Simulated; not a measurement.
Reactions of C2H9GeN (`CN[CH2][GeH3]`).

Isolated molecules relaxed with PBE0-D4/def2-TZVP; ΔE leaves out vibrations. CCSD(T)/CBS is the MP2 limit (def2-TZVPP, def2-QZVPP) plus CCSD(T) − MP2 in def2-TZVPP, frozen cores. This one scheme is used for every species. DFT in def2-TZVPP. No spin–orbit coupling; open shells (•) take unrestricted orbitals. For Ga, Ge outer-core shells are correlated without core-valence functions, which leaves a few kJ/mol of doubt a bond. Scalar relativity is left out up to krypton. One conformer a species, not always the lowest.

```tsv
reaction	CCSD(T)/CBS(def2) (kcal/mol)
`CN[CH2][GeH3]` + `[CH3][GaH][NH2]` → `C[NH][GaH][CH3]` + `N[CH2][GeH3]`	3.9
`CN[CH2][GeH3]` → `C[N](C)[GeH3]`	-4.6
`CN[CH2][GeH3]` + `[NH2][GeH2][F]` → `[F][GeH2][NH][GeH3]` + `CNC`	-6.7
`CN[CH2][GeH3]` → `[CH2]` (triplet) + `N[CH2][GeH3]`	?
`CN[CH2][GeH3]` + H₂O → `O[CH2][GeH3]` + CH₃NH₂	9.6
`CN[CH2][GeH3]` + `C=C[SiH2]S` → `C=C[SiH2][S][GeH3]` + `CNC`	-17.2
`CN[CH2][GeH3]` → `[CH2][GeH3]`• + `C[NH]`•	?
`CN[CH2][GeH3]` → `[CH2]` (triplet) + `C[NH][GeH3]`	93.3
```

Problem. Fill in the missing values. (Best estimate.)

Solution. The calculation gave: `CN[CH2][GeH3]` → `[CH2]` (triplet) + `N[CH2][GeH3]`: +98.1 kcal/mol; `CN[CH2][GeH3]` → `[CH2][GeH3]`• + `C[NH]`•: +86.0 kcal/mol.

Largest T1 diagnostic: 0.013, for `C[NH]`•.

Wall-clock times of runs on species here: PBE0-D4/def2-TZVP vibrational analysis (16 runs), 0.8 s to 3.6 min each. They ran on 2 to 4 threads of various AMD EPYC, Arm Neoverse and Intel Xeon processors (where recorded), plus one NVIDIA H100 GPU for 2 of the runs. Some shared hosts and GPUs; development build.
